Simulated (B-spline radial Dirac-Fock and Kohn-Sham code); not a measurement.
**Binding energies of At⁷⁸⁺**

System: astatine as At⁷⁸⁺, configuration [He] 2s2 2p3; nuclear rms radius 5.5391 fm (A = 210).

These are calculated numbers from a B-spline atomic structure program; the model is Dirac-Fock energy differences between relaxed states, corrected for Breit and QED terms. Electron correlation is not included. Energies are counted from the vacuum level.

All terms are in eV, carry their sign (relaxation lowers the binding energy) and add up to the binding energy; ⟨r⟩ is the mean radius of the orbital in the initial state.

| subshell | −ε (Koopmans) | relaxation | Gaunt | retardation | QED | binding energy | ⟨r⟩ (bohr) |
| --- | --- | --- | --- | --- | --- | --- | --- |
| K | 105508.6 | -16.35 | -332.33 | 18.13 | -195.66 | 104982.4 | 0.015 |
| L1 | 25660.7 | -1.67 | -39.40 | 2.85 | -32.98 | 25589.5 | 0.062 |
| L2,3 | 23406.5 | -1.98 | -48.53 | 10.20 | -3.98 | 23362.2 | 0.059 |

For the deepest level, K (1s), the Breit terms make up -0.299 % of the binding energy, QED -0.186 % and orbital relaxation -0.016 %.

Going to the tabulated ground configuration of the next ion removes an electron from L2,3 (2p), computed at 23362.2 eV. NIST lists 22420 ± 120 eV as the ionisation energy of this species (theoretical), -942.17 eV from the computed value. Where a p, d or f shell is open in either ion the computed value averages over both j values and all terms, while the table refers to the lowest levels; that difference holds spin-orbit splitting (largest in heavy or highly charged ions), term energies where several electrons share open shells, and correlation, and it can reach 10 % or more.
